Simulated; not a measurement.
Rb XXXII, 6 electrons, occupied as [He] 2s1 2p2 3d1 (not the ground configuration).

Calculated with a radial shooting solver on a logarithmic mesh with Libxc functionals: scalar-relativistic Kohn-Sham, PBEsol, spin-polarised, spherical densities, point nucleus; open shells are filled with parallel spins first (spin-orbit coupling, left out, can overturn this in heavy ions).

Energy parts (eV):
total: -51268.845
kinetic: 52917.245
electron-nucleus: -107041.553
Hartree: 3883.127
exchange-correlation: -1027.664

Orbitals (lengths in bohr, moments of r in powers of bohr; <r^-3> diverges for s and p1/2; r(max) is where P^2 peaks; r(90%) holds 90 % of the orbital's charge):
orbital	occ.	eigenvalue (eV)	r(max)	r(90%)	<r^-3>
1s up	1	-17342.08	0.02625	0.0718	-
1s down	1	-17313.57	0.02625	0.0717	-
2s up	1	-3931.294	0.1438	0.255	-
2p up	2	-3777.405	0.1134	0.230	1924
3d up	1	-1552.264	0.2707	0.481	92.34

The highest occupied level is 3d up at -1552.3 eV. Spin moment in Bohr magnetons: 4.

Time and hardware: the calculation behind this took 0.11 s on one thread (processor not recorded).
